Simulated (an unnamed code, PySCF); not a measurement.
Gas-phase reaction (SMILES): [NH2][Al]([Cl])[Cl] + F (HF) → [F][Al]([Cl])[Cl] + N (NH3); hydrogen fluoride cleaves one Al-N bond, a model of a ligand-exchange step.

Structures are relaxed separately at B3LYP-D3(BJ)/def2-TZVP in the unnamed code, one conformer each, not searched for the lowest. Valence correlation only, unless marked. No spin-orbit coupling. Non-relativistic. Basis-set limits of correlation are two-point, X^-3; Hartree-Fock from the larger set (for Q and 5 zeta extrapolated as (X+1)exp(-9√X)). Thermal terms are rigid-rotor harmonic-oscillator values from B3LYP-D3(BJ) frequencies (unnamed code or PySCF) at 298.15 K and 1 atm. 1 Eh = 627.5095 kcal/mol.

```json
[
 {"species": "[NH2][Al]([Cl])[Cl]", "E, CCSD(T)/CBS(cc-pV(Q+d)Z,cc-pV(5+d)Z) (unnamed code) (Eh)": "-1217.65884", "E, B3LYP-D3(BJ)/def2-TZVPD (unnamed code + dftd3) (Eh)": "-1219.09874", "H - E (Eh)": "0.03578"},
 {"species": "F (HF)", "E, CCSD(T)/CBS(cc-pV(Q+d)Z,cc-pV(5+d)Z) (unnamed code) (Eh)": "-100.39528", "E, B3LYP-D3(BJ)/def2-TZVPD (unnamed code + dftd3) (Eh)": "-100.49389", "H - E (Eh)": "0.01259"},
 {"species": "[F][Al]([Cl])[Cl]", "E, CCSD(T)/CBS(cc-pV(Q+d)Z,cc-pV(5+d)Z) (unnamed code) (Eh)": "-1261.58029", "E, B3LYP-D3(BJ)/def2-TZVPD (unnamed code + dftd3) (Eh)": "-1263.03388", "H - E (Eh)": "0.01172"},
 {"species": "N (NH3)", "E, CCSD(T)/CBS(cc-pV(Q+d)Z,cc-pV(5+d)Z) (unnamed code) (Eh)": "-56.50471", "E, B3LYP-D3(BJ)/def2-TZVPD (unnamed code + dftd3) (Eh)": "-56.58902", "H - E (Eh)": "0.03799"}
]
```

Work out ΔE and ΔH at 298.15 K at the first level, then ΔH at the second.


1. ΔE = [(-1261.58029) + (-56.50471)] - [(-1217.65884) + (-100.39528)] = -0.03088 Eh = -19.4 kcal/mol at CCSD(T)/CBS(cc-pV(Q+d)Z,cc-pV(5+d)Z).
2. The terms H - E add up to 0.00134 Eh, so ΔH = (-0.03088 + (0.00134))×627.5095 = -18.5 kcal/mol.
3. At B3LYP-D3(BJ)/def2-TZVPD the same steps give ΔE = -19.0 and ΔH = -18.2 kcal/mol, slightly less exothermic than at the first level.
4. These values are not checked against measurement here, since the tables used lack a sound gas-phase enthalpy of formation for at least one species.
